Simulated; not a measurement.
# Cost against result

The pair of Li⁺ (SMILES [Li+], atom 1) and CF4 (SMILES FC(F)(F)F, atoms 2–6), both closed shells, in one local arrangement (a lower one may exist), relaxed at PBE0-D4/def2-TZVP:

```
6
angstrom
Li -0.4334 -0.1768 -2.6058
F -0.1804 1.2556 0.9238
C 0.0975 0.0395 0.5871
F 1.3435 -0.2517 0.7680
F -0.6963 -0.8197 1.1366
F -0.1309 -0.0469 -0.8097
```

Interaction energies are counterpoise-corrected; the time is that of the whole pair.

Basis: as named in each row; cores frozen in the correlated methods. The outer core shell of Li, Na, Mg and K is correlated. B3LYP uses VWN-RPA correlation. Extrapolation: Hartree–Fock as exp(−7.88 √X), correlation as X^−2.97.

Times are rough, for one single point on 4 threads of a shared host (Intel Xeon 6975P-C).

The estimate by CCSD(T) at an estimated basis limit (MP2 extrapolated from triple and quadruple zeta, plus CCSD(T) − MP2 in triple zeta) is -0.718 eV.

```
   method        basis  time (s)  interaction energy (eV)  method less estimate
       HF       STO-3G   under 1                   -1.258                -0.540
    SPW92     def2-SVP   under 1                   -0.855                -0.137
   PBE-D4       STO-3G   under 1                   -1.766                -1.048
 B3LYP-D4        6-31G   under 1                   -0.848                -0.130
   PBE-D4     def2-SVP   under 1                   -0.831                -0.113
  PBE0-D4     def2-SVP   under 1                   -0.806                -0.087
   PBE-D4  def2-TZVPPD   under 1                   -0.760                -0.041
revPBE-D4  def2-TZVPPD   under 1                   -0.745                -0.027
  BLYP-D4  def2-TZVPPD   under 1                   -0.788                -0.070
  PBE0-D4  def2-TZVPPD         1                   -0.753                -0.035
 HSE06-D4  def2-TZVPPD         1                   -0.752                -0.034
  CCSD(T)     def2-SVP         1                   -0.738                -0.020
r2SCAN-D4  def2-TZVPPD         1                   -0.705                 0.014
 B3LYP-D4  def2-TZVPPD         1                   -0.785                -0.067
  wB97M-V     def2-SVP         1                   -0.803                -0.085
   B2PLYP  def2-TZVPPD         2                   -0.746                -0.028
   B97M-V  def2-TZVPPD         2                   -0.725                -0.007
  wB97X-V  def2-TZVPPD         2                   -0.726                -0.008
  wB97M-V  def2-TZVPPD         3                   -0.735                -0.017
      MP2  def2-QZVPPD         6                   -0.711                 0.007
  CCSD(T)  def2-TZVPPD        29                   -0.690                 0.028
```

The T1 diagnostic stays at or below 0.013.
